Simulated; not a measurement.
Coulomb parameter of the 5f shell of the plutonium ion Pu3+ in the model configuration [Rn] 5f3 7p2, as a second difference U = [E(n + 1) + E(n - 1) - 2 E(n)] / (1)^2 with all orbitals relaxed. "Bare": the charge of the atom changes with n. "Screened": the 7p shell takes up the change at fixed total charge, which measures U(5f,5f) + U(7p,7p) - 2 U(5f,7p). Calculated with a radial shooting solver on a logarithmic mesh with Libxc functionals: scalar-relativistic Kohn-Sham, PBE, spin-unpolarised, spherical densities, finite nucleus; Fermi nuclear charge, rms radius 5.8948 fm. Estimate both.

Answer. U(bare) = 15.139 eV, U(screened by 7p) = 5.789 eV, against the Slater integral F0(5f,5f) = 20.810 eV with frozen orbitals.

Run times: 5 timed runs behind this took 0.23 to 0.24 s of wall time each (median 0.23 s), on one thread (processor not recorded).
